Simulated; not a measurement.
Fractional charge and spin in the 7s shell of uranium: the spin-up occupation runs from 0 to 1 and the spin-down occupation from 0 to 1; the fullest corner is U+, [Rn] 5f(up 1.5, down 1.5) 7s(up 1, down 1). Calculated with a radial shooting solver on a logarithmic mesh with Libxc functionals: scalar-relativistic Kohn-Sham, PBEsol, spin-polarised, spherical densities, finite nucleus; Fermi nuclear charge, rms radius of each element as measured or else 0.836 A^(1/3) + 0.57 fm. Energy (eV) minus the two flat planes that join the four corners (they meet along the diagonal where the two added fractions sum to one electron); zero is where a piecewise linear energy would lie.

down \ up,0,0.5,1
0,0.000,-0.700,0.000
0.5,-0.700,0.229,-0.652
1,0.000,-0.652,0.000

Corners above the fullest one (they belong to U2+ and the next ion): (up 1, down 0) 12.557 eV, (up 0, down 1) 12.557 eV, (up 0, down 0) 31.431 eV. With half an added electron in each spin the energy lies 0.229 eV from the planes, and with half an added electron in spin up alone -0.700 eV. The planes are only a guide here: the flat-plane condition holds for ground states with one frontier orbital, while other shells are open and held unpolarised.

Timing: 6 timed runs behind this took 0.44 to 0.48 s of wall time each (median 0.45 s), on one thread (processor not recorded).
